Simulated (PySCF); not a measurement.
B(H)2(F)(HOMe) (CH6BFO), SMILES BF.CO (of its parts, which are bonded in the computed structure), neutral, multiplicity 1.

Coordinates come from a B3LYP-D3(BJ)/def2-SVP optimisation.

The numbers are results of B3LYP-D3(BJ)/def2-SVP (PySCF), not measurements.

Frequencies are harmonic and unscaled.

```csv
mode,ν (cm⁻¹),IR (km/mol),Raman (Å⁴/amu),depolarisation,moving atoms (share of kinetic energy)
1,82,4.3,0.2,0.71,"H 34 %, F 26 %, C 20 %, O 10 %, B 8 %"
2,167,0.1,0.2,0.75,H 87 %
3,235,1.5,0.2,0.20,"H 32 %, C 23 %, O 17 %, B 16 %, F 12 %"
4,354,62.5,1.0,0.73,"O 55 %, H 22 %, F 16 %"
5,452,49.5,0.9,0.38,"B 59 %, H 22 %, F 10 %"
6,615,134.5,2.5,0.75,"H 74 %, O 15 %"
7,882,26.8,10.4,0.75,"H 85 %, B 8 %"
8,1012,44.7,8.5,0.51,"H 50 %, C 20 %, O 15 %, B 11 %"
9,1025,104.1,6.6,0.33,"H 44 %, C 23 %, O 19 %, B 12 %"
10,1074,64.9,4.0,0.75,"H 53 %, F 24 %, B 20 %"
11,1103,89.5,1.7,0.69,"H 70 %, F 10 %, B 9 %"
12,1176,19.3,6.7,0.73,"H 77 %, C 16 %"
13,1194,78.8,4.2,0.64,H 80 %
14,1292,144.7,4.6,0.70,"H 62 %, B 29 %"
15,1348,44.8,0.7,0.74,"H 72 %, C 11 %, O 10 %"
16,1453,1.2,6.2,0.75,"H 90 %, C 8 %"
17,1469,9.7,10.3,0.75,H 94 %
18,1483,10.0,13.8,0.74,H 97 %
19,2445,164.7,125.7,0.09,H 95 %
20,2510,308.7,56.8,0.47,"H 89 %, B 11 %"
21,3046,25.0,115.9,0.03,H 97 %
22,3143,15.1,64.5,0.67,"H 90 %, C 10 %"
23,3189,0.7,44.7,0.70,"H 90 %, C 10 %"
24,3800,97.0,57.0,0.21,H 94 %
```
